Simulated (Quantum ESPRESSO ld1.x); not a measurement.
All-electron atom: Np LXXXVII in [He] 2s2 2p3 (the NIST ground configuration).

Calculated with ld1.x of Quantum ESPRESSO 7.5: Dirac Kohn-Sham, LDA (Slater exchange, Perdew-Zunger correlation), spin-unpolarised, spherical densities, point nucleus; open shells are shared between the two j in proportion to 2j + 1.

Energy parts (eV):
part                    energy
total                  -423959
kinetic                 567034
electron-nucleus      -1004235
Hartree                  16719
exchange-correlation     -3476

Orbitals (lengths in bohr, moments of r in powers of bohr):
| orbital | occ. | eigenvalue (eV) | <r^4> | <1/r> | small-component weight |
|---|---|---|---|---|---|
| 1s1/2 | 2 | -129597 | 1.824e-07 | 125.7 | 1.31e-01 |
| 2s1/2 | 2 | -31860.4 | 0.00002213 | 32.71 | 3.24e-02 |
| 2p1/2 | 1 | -31370.1 | 0.00001229 | 32.51 | 3.23e-02 |
| 2p3/2 | 2 | -27053.2 | 0.00002293 | 23.78 | 2.76e-02 |

The highest occupied level is 2p3/2 at -27053 eV. For comparison, the ionisation energy in NIST's Atomic Spectra Database is 27210 eV (theoretical). In exact Kohn-Sham theory the highest level is minus the ionisation energy; the functional's error, spin-orbit coupling or QED terms that a run lacks, the filling of open shells and the uncertainty of a tabulated value can all part the two. Summed over all electrons, <r^2> = 0.01689 bohr^2, which gives a Langevin (diamagnetic) susceptibility term of -0.0134 x 10^-6 cm^3/mol.

Beside tabulated values, note that spin-unpolarised runs miss the spin-polarisation part of the exchange energy of open shells.

Cost: the run behind this took 1.2 s on one thread (processor not recorded).
